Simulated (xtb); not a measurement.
xtb input (GFN1-xTB):

```bash
xtb mol.xyz --gfn 1 --sp --chrg 1 --uhf 1
```
mol.xyz:
```
2

Cu    -0.00000000    -0.00000000    -0.05029224
H      0.00000000     0.00000000     1.45847494
```

Output:

```
-----------------------------------------------------------
     |                   =====================                   |
     |                           x T B                           |
     |                   =====================                   |
     |                         S. Grimme                         |
     |          Mulliken Center for Theoretical Chemistry        |
     |                    University of Bonn                     |
      -----------------------------------------------------------

   xtb is free software: you can redistribute it and/or modify it under
   the terms of the GNU Lesser General Public License as published by
   the Free Software Foundation, either version 3 of the License, or
   (at your option) any later version.

   xtb is distributed in the hope that it will be useful,
   but WITHOUT ANY WARRANTY; without even the implied warranty of
   MERCHANTABILITY or FITNESS FOR A PARTICULAR PURPOSE.  See the
   GNU Lesser General Public License for more details.

   Cite this work as:
   * C. Bannwarth, E. Caldeweyher, S. Ehlert, A. Hansen, P. Pracht,
     J. Seibert, S. Spicher, S. Grimme, WIREs Comput. Mol. Sci., 2020, 11,
     e01493. DOI: 10.1002/wcms.1493

   for GFN2-xTB:
   * C. Bannwarth, S. Ehlert and S. Grimme., J. Chem. Theory Comput., 2019,
     15, 1652-1671. DOI: 10.1021/acs.jctc.8b01176
   for GFN1-xTB:
   * S. Grimme, C. Bannwarth, P. Shushkov, J. Chem. Theory Comput., 2017,
     13, 1989-2009. DOI: 10.1021/acs.jctc.7b00118
   for GFN0-xTB:
   * P. Pracht, E. Caldeweyher, S. Ehlert, S. Grimme, ChemRxiv, 2019, preprint.
     DOI: 10.26434/chemrxiv.8326202.v1
   for GFN-FF:
   * S. Spicher and S. Grimme, Angew. Chem. Int. Ed., 2020, 59, 15665-15673.
     DOI: 10.1002/anie.202004239

   for ALPB and GBSA implicit solvation:
   * S. Ehlert, M. Stahn, S. Spicher, S. Grimme, J. Chem. Theory Comput.,
     2021, 17, 4250-4261. DOI: 10.1021/acs.jctc.1c00471

   for ddCOSMO and CPCM-X implicit solvation:
   * M. Stahn, S. Ehlert, S. Grimme, J. Phys. Chem. A,
     2023, XX, XXXX-XXXX. DOI: 10.1021/acs.jpca.3c04382

   for DFT-D4:
   * E. Caldeweyher, C. Bannwarth and S. Grimme, J. Chem. Phys., 2017,
     147, 034112. DOI: 10.1063/1.4993215
   * E. Caldeweyher, S. Ehlert, A. Hansen, H. Neugebauer, S. Spicher,
     C. Bannwarth and S. Grimme, J. Chem. Phys., 2019, 150, 154122.
     DOI: 10.1063/1.5090222
   * E. Caldeweyher, J.-M. Mewes, S. Ehlert and S. Grimme, Phys. Chem. Chem. Phys.
     2020, 22, 8499-8512. DOI: 10.1039/D0CP00502A

   for sTDA-xTB:
   * S. Grimme and C. Bannwarth, J. Chem. Phys., 2016, 145, 054103.
     DOI: 10.1063/1.4959605

   in the mass-spec context:
   * V. Asgeirsson, C. Bauer and S. Grimme, Chem. Sci., 2017, 8, 4879.
     DOI: 10.1039/c7sc00601b
   * J. Koopman and S. Grimme, ACS Omega 2019, 4, 12, 15120-15133.
     DOI: 10.1021/acsomega.9b02011

   for metadynamics refer to:
   * S. Grimme, J. Chem. Theory Comput., 2019, 155, 2847-2862
     DOI: 10.1021/acs.jctc.9b00143

   for SPH calculations refer to:
   * S. Spicher and S. Grimme, J. Chem. Theory Comput., 2021, 17, 1701-1714
     DOI: 10.1021/acs.jctc.0c01306

   for ONIOM refer to:
   * C. Plett, A. Katbashev, S. Ehlert, S. Grimme, M. Bursch,
     Phys. Chem. Chem. Phys., 2023, 25, 17860-17868. DOI: 10.1039/D3CP02178E

   for DIPRO refer to:
   * J. Kohn, N. Gildemeister, S. Grimme, D. Fazzi, A. Hansen,
     J. Chem. Phys., 2023, just accepted.

   for PTB refer to:
   * S. Grimme, M. Mueller, A. Hansen, J. Chem. Phys., 2023, 158, 124111.
     DOI: 10.1063/5.0137838

   with help from (in alphabetical order)
   P. Atkinson, C. Bannwarth, F. Bohle, G. Brandenburg, E. Caldeweyher
   M. Checinski, S. Dohm, S. Ehlert, S. Ehrlich, I. Gerasimov, C. Hölzer
   A. Katbashev, J. Kohn, J. Koopman, C. Lavigne, S. Lehtola, F. März, M. Müller,
   F. Musil, H. Neugebauer, J. Pisarek, C. Plett, P. Pracht, F. Pultar,
   J. Seibert, P. Shushkov, S. Spicher, M. Stahn, M. Steiner, T. Strunk,
   J. Stückrath, T. Rose, and J. Unsleber

   ID    Z sym.   atoms
    1   29 Cu     1
    2    1 H      2

           -------------------------------------------------
          |                Calculation Setup                |
           -------------------------------------------------

           -------------------------------------------------
          |                 G F N 1 - x T B                 |
           -------------------------------------------------

        Reference                      10.1021/acs.jctc.7b00118
      * Hamiltonian:
        H0-scaling (s, p, d)           1.850000    2.250000    2.000000
        zeta-weighting                 0.000000
      * Dispersion:
        s8                             2.400000
        a1                             0.630000
        a2                             5.000000
        s9                             0.000000
      * Repulsion:
        kExp                           1.500000
        rExp                           1.000000
      * Coulomb:
        alpha                          2.000000
        third order                    atomic
        anisotropic                    false
      * Halogen bond correction:
        rad-scale                      1.300000
        damping                        0.440000

          ...................................................
          :                      SETUP                      :
          :.................................................:
          :  # basis functions                  12          :
          :  # atomic orbitals                  11          :
          :  # shells                            5          :
          :  # electrons                        11          :
          :  # halogen bonds                     0          :
          :  max. iterations                   250          :
          :  Hamiltonian                  GFN1-xTB          :
          :  restarted?                      false          :
          :  GBSA solvation                  false          :
          :  PC potential                    false          :
          :  electronic temp.          300.0000000     K    :
          :  accuracy                    1.0000000          :
          :  -> integral cutoff          0.2500000E+02      :
          :  -> integral neglect         0.1000000E-07      :
          :  -> SCF convergence          0.1000000E-05 Eh   :
          :  -> wf. convergence          0.2000000E-04 e    :
          :  Broyden damping             0.4000000          :
          :  net charge                          1          :
          :  unpaired electrons                  1          :
          ...................................................

 iter      E             dE          RMSdq      gap      omega  full diag
   1     -4.4386195 -0.443862E+01  0.121E+01    3.43       0.0  T
   2     -4.4581247 -0.195052E-01  0.655E+00    3.45       1.0  T
   3     -4.4589037 -0.779023E-03  0.165E+00    3.43       1.0  T
   4     -4.4594436 -0.539894E-03  0.774E-01    3.42       1.0  T
   5     -4.4597699 -0.326234E-03  0.671E-02    3.42       1.1  T
   6     -4.4597708 -0.975648E-06  0.353E-02    3.42       2.0  T
   7     -4.4597713 -0.457276E-06  0.326E-04    3.42     217.2  T
   8     -4.4597713 -0.380957E-10  0.104E-05    3.42    6816.8  T
   9     -4.4597713 -0.239808E-13  0.680E-07    3.42  100000.0  T

   *** convergence criteria satisfied after 9 iterations ***

         #    Occupation            Energy/Eh            Energy/eV
      -------------------------------------------------------------
         1        2.0000           -0.7218235             -19.6418
         2        1.9904           -0.6820908             -18.5606
         3        1.9904           -0.6820908             -18.5606
         4        1.9904           -0.6820908             -18.5606
         5        1.9904           -0.6820908             -18.5606
         6        1.0385           -0.6746325             -18.3577 (HOMO)
         7                         -0.5488548             -14.9351 (LUMO)
         8                         -0.4548700             -12.3776
         9                         -0.4548700             -12.3776
        10                         -0.2804667              -7.6319
        11                          0.3155326               8.5861
      -------------------------------------------------------------
                  HL-Gap            0.1257777 Eh            3.4226 eV
             Fermi-level           -0.6447163 Eh          -17.5436 eV

 SCC (total)                   0 d,  0 h,  0 min,  0.003 sec
 SCC setup                      ...        0 min,  0.000 sec (  7.498%)
 Dispersion                     ...        0 min,  0.000 sec (  2.502%)
 classical contributions        ...        0 min,  0.000 sec (  1.166%)
 integral evaluation            ...        0 min,  0.001 sec ( 18.993%)
 iterations                     ...        0 min,  0.001 sec ( 48.796%)
 molecular gradient             ...        0 min,  0.000 sec ( 11.767%)
 printout                       ...        0 min,  0.000 sec (  8.625%)

         :::::::::::::::::::::::::::::::::::::::::::::::::::::
         ::                     SUMMARY                     ::
         :::::::::::::::::::::::::::::::::::::::::::::::::::::
         :: total energy              -4.455407968114 Eh    ::
         :: gradient norm              0.029989770584 Eh/a0 ::
         :: HOMO-LUMO gap              3.422584704125 eV    ::
         ::.................................................::
         :: SCC energy                -4.459771293437 Eh    ::
         :: -> electrostatic           0.145495230357 Eh    ::
         :: repulsion energy           0.004483039499 Eh    ::
         :: dispersion energy         -0.000119714176 Eh    ::
         :: halogen bond corr.         0.000000000000 Eh    ::
         :: add. restraining           0.000000000000 Eh    ::
         :: total charge               1.000000000332 e     ::
         :::::::::::::::::::::::::::::::::::::::::::::::::::::

           -------------------------------------------------
          |                Property Printout                |
           -------------------------------------------------

    * Orbital Energies and Occupations

         #    Occupation            Energy/Eh            Energy/eV
      -------------------------------------------------------------
         1        2.0000           -0.7218235             -19.6418
         2        1.9904           -0.6820908             -18.5606
         3        1.9904           -0.6820908             -18.5606
         4        1.9904           -0.6820908             -18.5606
         5        1.9904           -0.6820908             -18.5606
         6        1.0385           -0.6746325             -18.3577 (HOMO)
         7                         -0.5488548             -14.9351 (LUMO)
         8                         -0.4548700             -12.3776
         9                         -0.4548700             -12.3776
        10                         -0.2804667              -7.6319
        11                          0.3155326               8.5861
      -------------------------------------------------------------
                  HL-Gap            0.1257777 Eh            3.4226 eV
             Fermi-level           -0.6447163 Eh          -17.5436 eV

  Mulliken/CM5 charges         n(s)   n(p)   n(d)
     1Cu    1.09043  1.08438   0.541  0.234  9.134
     2H    -0.09043 -0.08438   1.090  0.000  0.000

Wiberg/Mayer (AO) data.
largest (>0.10) Wiberg bond orders for each atom

 ---------------------------------------------------------------------------
     #   Z sym  total        # sym  WBO       # sym  WBO       # sym  WBO
 ---------------------------------------------------------------------------
     1  29 Cu   0.993 --     2 H    0.993
     2   1 H    0.993 --     1 Cu   0.993
Note: The following floating-point exceptions are signalling: IEEE_DENORMAL
normal termination of xtb
 ---------------------------------------------------------------------------

Topologies differ in total number of bonds
Writing topology from bond orders to xtbtopo.mol

 dipole moment from electron density (au)
     X       Y       Z
   0.0000  -0.0000  -1.7332  total (Debye):    4.405

           -------------------------------------------------
          | TOTAL ENERGY               -4.455407968114 Eh   |
          | GRADIENT NORM               0.029989770584 Eh/α |
          | HOMO-LUMO GAP               3.422584704125 eV   |
           -------------------------------------------------

------------------------------------------------------------------------
------------------------------------------------------------------------
 total:
 SCF:
```
